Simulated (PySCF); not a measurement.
A species of formula C6H5NO has this rotational fingerprint, computed with PBE0/pcSseg-1 in PySCF (dipole) on a GFN2-xTB geometry, gas phase:

| Item | Value |
| --- | --- |
| Rotational constants | A = 5590, B = 1576, C = 1230 MHz |
| Dipole components | \|μa\| = 0.56 D, \|μb\| = 1.66 D, \|μc\| = 0.00 D |
| Inertial defect | 0.00 u·Å² |
| κ | -0.84 |

Question: Which structure is it? (One computed conformer of each.)
A. `[CH2:1]=[C:2]([C:3]#[N:4])[C:5]([CH3:6])=[C:7]=[O:8]` with C1–C2–C5–C6 0°
B. `CC(=O)C#CCC#N`
C. `[O:1]=[CH:2][c:3]1[cH:4][cH:5][n:6][cH:7][cH:8]1` with O1–C2–C3–C4 180°

Answer: C. It is O=Cc1ccncc1, an asymmetric top, point group Cs. The candidates at the same level (rigid rotor, commonest isotopes):

```json
{"SMILES": "C=C(C#N)C(C)=C=O", "A (MHz)": "2536", "B (MHz)": "2086", "C (MHz)": "1153", "μa (D)": "2.15", "μb (D)": "4.41", "μc (D)": "0.00", "Δ (u·Å²)": "-3.17", "point group": "Cs", "rotor": "asymmetric top"}
{"SMILES": "CC(=O)C#CCC#N", "A (MHz)": "5367", "B (MHz)": "875.4", "C (MHz)": "759.8", "μa (D)": "0.53", "μb (D)": "1.00", "μc (D)": "0.00", "Δ (u·Å²)": "-6.32", "point group": "Cs", "rotor": "near-prolate asymmetric top"}
{"SMILES": "O=Cc1ccncc1", "A (MHz)": "5590", "B (MHz)": "1576", "C (MHz)": "1230", "μa (D)": "0.56", "μb (D)": "1.66", "μc (D)": "0.00", "Δ (u·Å²)": "0.00", "point group": "Cs", "rotor": "asymmetric top"}
```

`C=C(C#N)C(C)=C=O` has A 55 % too low; `CC(=O)C#CCC#N` has B 44 % too low. In the right answer the mirror of this Cs structure is the ab plane, so μc vanishes by symmetry. No structure here is proved a minimum.

Cost: 3 timed runs behind this (PBE0/pcSseg-1 NMR shielding; inputs of 13 atoms) needed 12 to 17 s of wall time each, on one thread of AMD EPYC 9R45 or Intel Xeon Platinum 8488C (where recorded). Some hosts were shared with other jobs, which can slow a run.
